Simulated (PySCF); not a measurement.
H₆O₂Si₃, SMILES `O[SiH]1[SiH2]O[SiH2]1` (H–O–Si–Si torsion 44°), neutral singlet in the gas phase. 

Z-matrix (Å, degrees):
```
Si
O 1 1.6573
H 2 0.9606 1 118.10
H 1 1.4799 2 105.02 3 -179.98
Si 1 2.3759 4 116.13 2 -139.42
O 5 1.6792 1 88.21 4 -105.59
Si 6 1.6792 5 111.46 1 -7.32
H 5 1.4827 6 110.12 7 -129.25
H 7 1.4827 6 110.12 5 129.24
H 5 1.4856 8 108.19 6 121.19
H 7 1.4856 9 108.19 6 -121.19
```
Charge 0, multiplicity 1.

All levels are single points at this geometry (B3LYP-D3(BJ)/def2-TZVP); Pople sets use spherical d functions. Orbital energies aren't observables, and empty levels follow the basis.

B3LYP/3-21G in PySCF gives dipole (D) = 1.82.

### Question
Estimate the dipole (D) from each of these levels: ωB97X-D3(BJ)/def2-TZVP in PySCF; B3LYP/6-31G* in PySCF; BP86/6-31G* in PySCF; HF/6-31G* in PySCF; HF/STO-3G in PySCF.

### Answer

```tsv
level	dipole (D)
ωB97X-D3(BJ)/def2-TZVP in PySCF	1.18
B3LYP/6-31G* in PySCF	1.42
BP86/6-31G* in PySCF	1.45
HF/6-31G* in PySCF	1.38
HF/STO-3G in PySCF	1.12
```
